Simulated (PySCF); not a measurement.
Cl2FGaH2O, neutral, multiplicity 1.

```xyz
7

Ga     0.1926    -0.0373    -0.0665
F      1.6729    -0.9946    -0.2182
Cl    -0.1661     0.8505     1.8738
Cl    -0.5994     0.8511    -1.8489
O     -0.8389    -1.8152     0.2727
H     -1.1768    -1.8168     1.1847
H     -0.1270    -2.4798     0.2370
```
Charge 0, spin multiplicity 1.

The structure is a stationary point at B3LYP-D3(BJ)/def2-SVP. The structure was generated by enumeration; whether it is a known compound was not checked.

Level of theory: KT2/pcSseg-1 run with PySCF. Non-relativistic, no solvent.

**Question.** Give the absolute GIAO shielding of each atom: isotropic value and principal components (ppm). (The exact figures need the calculation; the answer reports its results.)

**Answer.** 
```
atom  σ(iso)     σ11     σ22     σ33   span
----  ------  ------  ------  ------  -----
Ga1   1519.9  1258.6  1566.3  1734.8  476.3
F2     295.5   217.5   277.1   391.8  174.3
Cl3    907.9   801.7   847.3  1074.7  273.0
Cl4    913.2   821.6   842.1  1076.1  254.5
O5     264.9   218.3   279.5   296.8   78.5
H6      28.3    20.3    25.3    39.3   19.0
H7      27.9    19.9    24.8    38.9   19.0
```
